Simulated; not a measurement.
# Relaxing a trial structure of CH2AlISi

The starting geometry of this gas-phase singlet was optimised with GFN2-xTB.

```json
{"atom": "C", "x (Å)": "-1.7087", "y (Å)": "-0.0809", "z (Å)": "0.3848"}
{"atom": "Al", "x (Å)": "1.4399", "y (Å)": "-0.8291", "z (Å)": "0.6530"}
{"atom": "I", "x (Å)": "3.7820", "y (Å)": "0.0229", "z (Å)": "-0.0500"}
{"atom": "Si", "x (Å)": "-0.8220", "y (Å)": "-1.4078", "z (Å)": "1.1744"}
{"atom": "H", "x (Å)": "-2.7863", "y (Å)": "-0.0158", "z (Å)": "0.4155"}
{"atom": "H", "x (Å)": "-1.2569", "y (Å)": "0.7303", "z (Å)": "-0.1654"}
```

Problem. Where would you expect an optimisation with PBE0-D3(BJ)/def2-SVP to take it?

Solution. A new bond forms, giving a structure given below by its coordinates. Contacts that close: C1–Al2 (3.25 → 2.11 Å).

The energy falls by 0.67 eV over 15 steps:

```
step  E − E(last) (eV)
   1             0.666
   3             0.409
   4             0.404
   6             0.347
   7             0.294
   9             0.138
  10             0.033
  12             0.001
  13             0.000
  15             0.000
```

Final geometry (Å):

```csv
atom,x (Å),y (Å),z (Å)
C,-1.1309,-0.1990,0.4221
Al,0.8391,-0.8981,0.7342
I,2.6429,0.4928,-0.2726
Si,-1.2128,-1.7356,1.4056
H,-2.0983,0.2731,0.1870
H,-0.3920,0.4865,-0.0642
```

Frequencies at the end are all real (lowest 100 cm⁻¹). Atoms past krypton carry core potentials, without spin–orbit terms. Run with an electronic-structure code, 62 s on 1 thread of Arm Neoverse V1, with other jobs on the host.
